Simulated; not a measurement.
Start from `N#[C][Ge]([F])([F])[Cl]` and change one atom or group to get `[F][Ge]([F])([Cl])[Cl]`.

PBE0-D4/def2-TZVP geometries, multiplicity 1.

Scalar relativity is left out up to krypton.

```tsv
property	`N#[C][Ge]([F])([F])[Cl]`
HOMO energy (PBE0/def2-TZVPP) / eV	-10.66
HOMO–LUMO gap (PBE/def2-TZVPP) / eV	6.47
size of the dipole moment (PBE/def2-TZVPP) / D	1.77
size of the dipole moment (B3LYP/def2-TZVPP) / D	1.83
LUMO energy (B3LYP/def2-TZVPP) / eV	-1.95
HOMO–LUMO gap (ωB97M-V/def2-TZVPP) / eV	13.49
```

Question: Give the same properties after the change, and the shifts. (Best estimate.)

Answer: the program gave:
```
                                        property  `[F][Ge]([F])([Cl])[Cl]`  shift
              HOMO energy (PBE0/def2-TZVPP) / eV                    -10.14   0.52
             HOMO–LUMO gap (PBE/def2-TZVPP) / eV                      5.70  -0.77
  size of the dipole moment (PBE/def2-TZVPP) / D                      1.13  -0.64
size of the dipole moment (B3LYP/def2-TZVPP) / D                      1.25  -0.58
             LUMO energy (B3LYP/def2-TZVPP) / eV                     -2.24  -0.29
         HOMO–LUMO gap (ωB97M-V/def2-TZVPP) / eV                     12.67  -0.82
```

With PBE0 the HOMO rises by 0.52 eV and the LUMO falls by 0.24 eV, so the gap narrows by about 0.76 eV. PBE moves the HOMO by 0.50 eV and ωB97M-V by 0.55 eV. The zero-point energy changes by -17.9 kJ/mol with -3 modes. Dipoles are sizes alone; their direction can turn.

B3LYP here is the variant with VWN-RPA as its local correlation; programs differ in this.

Positive LUMOs are unbound, so they and the gaps depend on the basis.

Wall times of runs on species here (5 to 6 atoms): PBE0-D4/def2-TZVPP single point (2 runs), 1.5 to 2.4 s each; B97M-V/def2-TZVPP single point (2 runs), 2.5 to 4.5 s each; wB97M-V/def2-TZVPP single point (2 runs), 4.6 to 8 s each; PBE0-D4/def2-TZVP relaxation (2 runs), 12 to 15 s each; PBE0-D4/def2-TZVP vibrational analysis (2 runs), 36 to 58 s each. They ran on 4 threads of Arm Neoverse V2 or Intel Xeon 6975P-C. The hosts were shared with other jobs. The program was a development build.
